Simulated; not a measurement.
Exchange energies: the exact (Fock) value of the Kohn-Sham orbitals and density-functional approximations, as 100 (|E| - |E exact|)/|E exact|, negative where the magnitude is too small. Species: Fr [Rn] 7s1; Tc [Kr] 4d5 5s2; Am+ [Rn] 5f7 7s1. Method: non-relativistic Kohn-Sham, exchange-only B88, spin-polarised, spherical densities, point nucleus; computed with a radial shooting solver on a logarithmic mesh with Libxc functionals. Every spin shell is full or empty, so the densities are truly spherical. Functionals are evaluated on that one density, not self-consistently.

functional             Fr        Tc       Am+
exact (hartree)  -394.291  -124.256  -454.631
LDA                 -3.70     -5.14     -3.51
B88                 +0.02     +0.06     +0.06
PBE                 -0.38     -0.40     -0.33
revPBE              -0.30     -0.24     -0.25
PW86                -0.46     -0.07     -0.44
WC                  -0.64     -0.89     -0.57
AM05                -3.52     -4.76     -3.35
SOGGA               -1.79     -2.38     -1.68
B86b                -0.05     +0.05     -0.01
G96                 +0.43     +0.36     +0.48
EV93                -0.58     -0.16     -0.55
TPSS                -0.49     -0.19     -0.46
Tao-Mo              -0.87     -0.73     -0.82
TASK                -1.79     -2.33     -1.70
MVS                 +0.03     +0.05     +0.04

Timing: 3 timed runs behind this took 0.32 to 0.47 s of wall time each, on one thread (processor not recorded).
